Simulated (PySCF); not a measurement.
# Correlation energy of Al (aluminium, neutral)

[Ne] 3s1 3p2, high-spin 4P determinant (an excited configuration). Computed with PySCF 2.14 in aug-cc-pVTZ-DK (6s5p3d2f, 50 functions), with scalar relativity by spin-free X2C-1e. Frozen: [Ne]; 3 electrons correlated.

```json
{"level": "CCSD", "correlation energy (mhartree)": "-14.40"}
{"level": "(T)", "correlation energy (mhartree)": "-0.14"}
{"level": "CCSD(T)", "correlation energy (mhartree)": "-14.54"}
```

Diagnostics: T1 = 0.0041, D1 = 0.0090, largest double amplitude 0.056.

Cost of the coupled-cluster step: of the order of 0.6 core-seconds, for 3 correlated electrons.

Iterations:

```
CC2 = 0
CCSD nocc = (np.int64(3), np.int64(0)), nmo = (45, 45)
frozen orbitals [[0, 1, 2, 3, 4], [0, 1, 2, 3, 4]]
max_cycle = 100
direct = 0
conv_tol = 1e-08
conv_tol_normt = 1e-06
diis_space = 8
diis_start_cycle = 0
Init t2, MP2 energy = -0.00918127970245662
Init E_corr(UCCSD) = -0.00918127973318089
cycle = 1  E_corr(UCCSD) = -0.0123533389255774  dE = -0.00317205919  norm(t1,t2) = 0.03313
cycle = 2  E_corr(UCCSD) = -0.01355394906067  dE = -0.00120061014  norm(t1,t2) = 0.0140479
cycle = 3  E_corr(UCCSD) = -0.0144106932603711  dE = -0.0008567442  norm(t1,t2) = 0.00626598
cycle = 4  E_corr(UCCSD) = -0.0144006343130339  dE = 1.00589473e-05  norm(t1,t2) = 0.000653673
cycle = 5  E_corr(UCCSD) = -0.0144032805605284  dE = -2.64624749e-06  norm(t1,t2) = 9.64193e-05
cycle = 6  E_corr(UCCSD) = -0.0144022810072789  dE = 9.99553249e-07  norm(t1,t2) = 1.67543e-05
cycle = 7  E_corr(UCCSD) = -0.0144028095946635  dE = -5.28587385e-07  norm(t1,t2) = 3.42004e-06
cycle = 8  E_corr(UCCSD) = -0.0144026556149517  dE = 1.53979712e-07  norm(t1,t2) = 9.73819e-07
cycle = 9  E_corr(UCCSD) = -0.0144026659787312  dE = -1.03637794e-08  norm(t1,t2) = 1.57097e-07
cycle = 10  E_corr(UCCSD) = -0.0144026771700106  dE = -1.11912795e-08  norm(t1,t2) = 8.14074e-08
cycle = 11  E_corr(UCCSD) = -0.0144026769471358  dE = 2.22874818e-10  norm(t1,t2) = 6.1308e-09
UCCSD converged
E(UCCSD) = -242.2393051673823  E_corr = -0.01440267694713581
UCCSD(T) correction = -0.000143253025406043
```
